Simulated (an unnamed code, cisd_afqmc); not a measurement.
System: InH, charge 1, doublet. InH+ (parent SMILES [InH], doublet).
B3LYP-D3(BJ)/def2-TZVP minimum from the unnamed code:
```
In
H 1 1.8901
```
Charge +1, spin multiplicity 2.

Total energies in def2-TZVPP, 3 correlated electrons, 9 frozen orbitals. UHF or UKS for unpaired electrons; spin-orbit terms are left out. Correlated methods leave the cores frozen (noble-gas shells, and filled d and f shells in the p block). Past Kr the def2 sets carry scalar-relativistic core potentials. The Monte Carlo rows (phaseless AFQMC, CISD trial, step 0.005/hartree) carry one-sigma bars that omit the constraint's bias. Outlying blocks are dropped, and bars are widened where a walk drifts. Over all cases where full CI ran beside it in this data, AFQMC minus full CI had a median of +0.1 mEh and passed +0.4 mEh in a tenth of the cases. Spin-orbit terms, left out, reach several kcal/mol for Br and I, and more for heavier atoms. The UHF reference of HIn+ (parent SMILES [InH], doublet) is spin-contaminated (<S^2> up to 0.06 over the pure value in the sets run). The spin of HIn+ (parent SMILES [InH], doublet) was assumed, and the state is the lowest solution found for it.

The bar of the AFQMC/CISD walk is 0.03 mEh, rounded up to 0.1 mEh in the table. It may be somewhat too small, since the error was still growing with block length in the blocking analysis.

```json
[
 {"method": "HF", "program": "unnamed code", "energy (Eh)": "-189.52040", "minus CCSDT (mEh)": "41.99"},
 {"method": "MP2", "program": "unnamed code", "energy (Eh)": "-189.54859", "minus CCSDT (mEh)": "13.80"},
 {"method": "CCSD", "program": "unnamed code", "energy (Eh)": "-189.56180", "minus CCSDT (mEh)": "0.60"},
 {"method": "CCSD(T)", "program": "unnamed code", "energy (Eh)": "-189.56222", "minus CCSDT (mEh)": "0.18"},
 {"method": "CCSDT", "program": "unnamed code", "energy (Eh)": "-189.56239", "minus CCSDT (mEh)": "0.00"},
 {"method": "AFQMC/CISD", "program": "cisd_afqmc", "energy (Eh)": "-189.5623 ± 0.0001", "minus CCSDT (mEh)": "0.1 ± 0.1"}
]
```
